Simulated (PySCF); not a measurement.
C₄H₁₀OSi (charge +1 and doublet state).
Cartesian coordinates in Å at the GFN2-xTB level; atoms count from 1:
```
atom  x, y, z in Å
C1    -2.835   -0.089    0.811
C2    -1.392   -0.014    0.588
C3    -0.751   -0.585   -0.460
C4     0.704   -0.509   -0.702
O5     1.408    0.234    0.209
Si6    2.924    0.754    0.514
H7    -3.252    0.917    0.909
H8    -3.037   -0.558    1.779
H9    -3.354   -0.632    0.026
H10   -0.807    0.535    1.316
H11   -1.305   -1.150   -1.198
H12    0.873   -0.124   -1.726
H13    1.104   -1.541   -0.746
H14    3.066    0.351    1.919
H15    2.749    2.213    0.438
H16    3.899    0.205   -0.419
```

The hyperfine couplings belong to this conformer and change with its torsions.

As a line formula: `C[CH+][CH]CO[SiH3]` [radical] (charge +1).

Level of theory: UKS B3LYP, pcH-1 on C H O Si, non-relativistic, mean-field spin-orbit, GIAO (PySCF). Geometry: GFN2-xTB, one conformer, isolated ion. The geometry wasn't refined by DFT: couplings that depend on bond lengths, twists or pyramidal angles can differ widely from those at the functional's own minimum, by a factor of two or more for some ions and for spin on atoms past the first row. The SCF solution wasn't tested for stability.

Principal values of hyperfine tensors in MHz (contact, dipolar and spin–orbit terms together), for some of the nuclei:

```csv
atom,isotope,A1,A2,A3
H13,1H,215.58,217.86,233.54
H8,1H,98.11,100.10,110.20
H7,1H,89.29,91.17,101.28
H15,1H,62.97,64.54,66.69
H14,1H,52.40,53.80,56.15
C4,13C,-35.74,-34.31,-16.64
H10,1H,-34.27,-26.45,-6.74
H11,1H,-29.30,-22.45,-2.89
```

Split each tensor into its isotropic and traceless parts, and turn a_iso into mT with g = 2.0045.

a_iso is a third of the trace, T = A − a_iso, and a(mT) = a(MHz)/(g × 13.996). The tensors hold a spin–orbit part: the run splits a_iso into a_FC + a_SO, and T includes its anisotropic share.

```tsv
atom	a_iso (MHz)	a_FC	a_SO	a_iso (mT)	T1	T2	T3
H13	222.33	222.32	0.00	7.925	-6.75	-4.47	11.21
H8	102.81	102.80	0.00	3.664	-4.69	-2.70	7.40
H7	93.91	93.91	0.00	3.347	-4.62	-2.74	7.37
H15	64.73	64.73	0.00	2.307	-1.76	-0.19	1.95
H14	54.12	54.11	0.00	1.929	-1.72	-0.31	2.04
C4	-28.90	-28.99	0.09	-1.030	-6.84	-5.41	12.25
H10	-22.49	-22.48	0.00	-0.801	-11.78	-3.96	15.74
H11	-18.21	-18.24	0.03	-0.649	-11.09	-4.24	15.32
```

What spin density at the nucleus of H15 lies behind its contact coupling (g_N = 5.58569)?

a_FC = (2μ0/3) gₑ μB g_N μN ρ(0)/(2S·h) = 800.24 MHz × g_N × ρ(0)/(2S), with ρ in bohr⁻³. With a_FC = 64.73 MHz and 2S = 1, ρ(0) = 0.01448 bohr⁻³. In magnitude that is 4.5 % of the 1/π = 0.318 of a free hydrogen atom.

H12 (1H, g_N = 5.58569) isn't in the table. Its spin density at the nucleus is 0.04767 bohr⁻³. What is its contact coupling?

By the same relation, a_FC = 213.1 MHz. Its full tensor has the principal values 206.47, 208.59, 224.20 MHz.

In a single crystal, with the field along each principal axis of the tensor of H8 in turn, what first-order splitting does this nucleus give (isotropic g, quadrupole terms neglected)?

2 lines (I = 1/2), spaced by |A_i|/(g × 13.996): 3.50, 3.57, 3.93 mT along the axes of A1, A2 and A3.

Timing: the PySCF run behind this (16 atoms in its input) needed 64 s of wall time on one thread of Arm Neoverse V2, with a peak memory of 0.92 GiB. The host was shared with other jobs.
